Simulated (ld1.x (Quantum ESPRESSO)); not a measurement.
**Before and after: TM potential for radium**

- Element: Ra (Z = 88)
- Generator: ld1.x (Quantum ESPRESSO) 7.5
- Type: norm-conserving Troullier–Martins (Kleinman–Bylander form)
- Functional: PBE
- Relativity: scalar-relativistic
- Frozen core: [Xe] 4f14 5d10 6s2
- Valence charge: 8
- Reference configuration: 6p6 6d0 7s1 7p1
- Partial waves: 7s (bound): rc 4.20 bohr; 6p (bound): rc 3.45 bohr; 6d (bound, empty): rc 3.50 bohr
- Local potential: the d channel
- Core correction: none

Occupied shells without a wave of their own: 7p. They enter only through the test configuration that unscreens the potential.

Change: all radii scaled by about 1.40 (s 5.90, p 4.84, d 4.92 bohr).

Cutoffs: the cutoffs (Ry, on a coarse ladder) from which the occupation-weighted sum of valence levels, in a spherical-Bessel basis at the reference potential, stays within 10 and 1 mRy of its value at 400 Ry; they do not see the model core or the augmentation charge, which bear on the density cutoff. Errors are all-electron minus pseudo energies relative to the spin-unpolarised reference configuration.

Q: Predict the effect on cutoff, ghosts and configuration errors.

A: The potential gets softer (8 Ry and 15 Ry → 8 Ry and 10 Ry); both files keep a bound ghost (s); the number of tests that count goes from 6 to 3; of the 3 tests that both files solve, the error grows in 1 and shrinks in 1 by more than 15 % and 0.3 meV (median size 67.2 → 22.3 meV). A larger radius leaves more room for a smooth pseudo-wave, so fewer plane waves are needed.

| quantity | base | changed |
| --- | --- | --- |
| cutoff, loose | 8 Ry | 8 Ry |
| cutoff, tight | 15 Ry | 10 Ry |
| bound ghosts | s | s |
| tests counted (converged, no solver errors) | 6 of 7 | 3 of 7 |
| error for 6p6 6d0 7s0 7p0, meV [ΔE 13.25 eV] | -90 | -100 |
| error for 6p6 6d1 7s0 7p0, meV [ΔE 4.74 eV] | -67 | -18 |
| error for 6p6 6d0 7s0 7p1, meV [ΔE 6.16 eV] | +6.6 | -22 |

Base: Tests not counted: 6p6 6d0 7s1 7p0 (solver errors, printed error -2.4 eV). ld1.x printed “convergence not achieved” for 1 of the counted tests; its residual had stalled under 1e-8, short of the target of 1e-14. Changed file: Tests not counted: 6p6 6d0 7s2 7p0 (solver errors, printed error -258 eV); 6p6 6d0 7s1 7p0 (solver errors, printed error -2.5 eV); 6p6 6d1 7s1 7p0 (pseudo-atom not self-consistent, printed error -378 eV); 6p6 6d0 7s1.5 7p0 (solver errors, printed error -5.8 eV). A true bound ghost makes a file unfit for plane-wave use even where its test errors are small: the radial tests pick states by their node count and pass the ghost by. Where a test does run into it, the solver fails or the error is huge.

Of two timed runs behind this, the shorter took 4.2 s of wall time and the longer 5.4 s, on one thread (processor not recorded).
